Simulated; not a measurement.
`B/C=C(/C)F` + `[SiH3][GaH][SH]` → `B[S][GaH][SiH3]` + `C=C(C)F`  (ligand exchange at a B–C bond)

Program: an electronic-structure code. Geometries: PBE0-D4/def2-TZVP. ΔE: electronic, gas phase. CBS: MP2 limit from def2 TZ/QZ plus the TZ coupled-cluster correction, frozen cores. DFT in def2-TZVPP. For Ga outer-core shells are correlated without core-valence functions, which leaves a few kJ/mol of doubt a bond. Scalar relativity is left out up to krypton. Each species was taken in one conformer, which may not be the lowest.

| level | ΔE (kJ/mol) | difference from CCSD(T)/CBS |
| --- | --- | --- |
| revPBE-D4 | -45.1 | 3.8 |
| BLYP-D4 | -42.3 | 6.6 |
| r2SCAN-D4 | -41.5 | 7.4 |
| revPBE | -41.0 | 7.9 |
| r2SCAN0 | -42.7 | 6.2 |
| BHLYP | -39.5 | 9.4 |
| HF/def2-SVP | -37.8 | 11.1 |
| HF/def2-TZVPP | -37.6 | 11.3 |
| MP2/def2-TZVPP | -49.8 | -0.9 |
| MP2/def2-QZVPP | -49.5 | -0.6 |
| CCSD(T)/CBS | -48.9 | 0 |

Largest T1 diagnostic among the species: 0.014.

The D4 term adds −4.1 kJ/mol with B3LYP and −2.1 kJ/mol with PBE0; it sums over pairs of atoms, weighted by their polarisabilities, and B3LYP, whose exchange is more repulsive, gets the larger term. In def2-TZVPP, CCSD(T) changes the Hartree–Fock value by −11.4 kJ/mol (the triples alone add −1.5 kJ/mol) and MP2 changes it by −12.2 kJ/mol. Leaving LDA and LC-ωPBE aside and taking each functional with its dispersion term where it has one, the values, not all of them listed here, spread over 6.4 kJ/mol, from PBE-QIDH to B97M-V.

B3LYP here is the variant with VWN-RPA as its local correlation; programs differ in this.

CCSD(T)/CBS has its own doubt, a few kJ/mol and more with outer-core shells, so smaller differences from it don't rank the levels.

Wall times of runs on species here (8 to 11 atoms): revPBE-D4/def2-TZVPP single point (4 runs), 1.1 to 3.8 s each on 2 to 4 threads; PBE0-D4/def2-TZVP vibrational analysis (4 runs), 53 s to 3.1 min each on 2 to 4 threads, plus one NVIDIA H100 GPU for one of the runs. They ran on various AMD EPYC, Arm Neoverse and Intel Xeon processors. The hosts and some GPUs were shared, so the times are rough. The program was a development build.
